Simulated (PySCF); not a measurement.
CH3Cl2NSi2, SMILES Cl[Si]1(Cl)N=C[SiH2]1. Heavy atoms are numbered as in [Cl:1][Si:2]1([Cl:3])[N:4]=[CH:5][SiH2:6]1. Hydrogens are named by the atom that carries them.

Geometry optimised at B3LYP-D3(BJ)/def2-SVP. The structure was generated by enumeration, and PubChem lists no compound with its InChIKey, so it may never have been made.

All values below come from B3LYP/def2-TZVP (PySCF).

ESP charges are fitted to the potential on shells at 1.4 to 2.0 van der Waals radii. Atomic charges (e), one atom of each kind:

```tsv
atom	meta-Löwdin	Löwdin	IAO	Mulliken	ESP fit
Cl1	-0.27	0.24	-0.29	-0.21	-0.09
Si2	0.83	-0.45	0.94	0.57	0.28
N4	-0.45	0.00	___	-0.26	-0.42
C5 (CH)	-0.13	-0.32	___	-0.09	0.22
Si6 (SiH2)	0.32	0.24	0.41	0.12	0.07
H on C5	0.12	0.12	0.15	0.12	0.05
H on Si6	-0.07	-0.03	___	-0.02	-0.01
```

Task: Fill in the missing entries. (Estimate from the structure and the level; the computed values follow.)

Result: 
- N4, IAO: -0.52
- C5 (CH), IAO: -0.19
- H on Si6, IAO: -0.10

Computed Mayer and Wiberg (Löwdin basis) orders of the bonds:
```
bond     Mayer  Wiberg
-------  -----  ------
Cl1–Si2   1.15    1.83
Si2–Cl3   1.15    1.83
Si2–N4    0.99    1.19
N4–C5     1.84    2.29
Si2–Si6   0.90    1.01
C5–Si6    0.89    1.09
```
